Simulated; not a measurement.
The gradient vanishes at this geometry of Cl2H2O2Si2 (drawn as Cl[Si@H]1O[Si@H](Cl)O1).

```xyz
8

Cl    -0.6698    -2.1874     1.7177
Si     0.3774    -0.6608     0.8987
O      0.4991    -0.7504    -0.7613
Si    -0.3772     0.6608    -0.8986
Cl     0.6690     2.1877    -1.7186
O     -0.4984     0.7508     0.7614
H      1.6534    -0.5393     1.6147
H     -1.6534     0.5385    -1.6140
```
Charge 0, spin multiplicity 1.

**Question.** A frequency calculation with PBE0/def2-TZVP, restricted follows. What does it show?

**Answer.** Minimum. Modes (cm⁻¹): 79, 123, 196, 252, 394, 492 (the lowest ones).
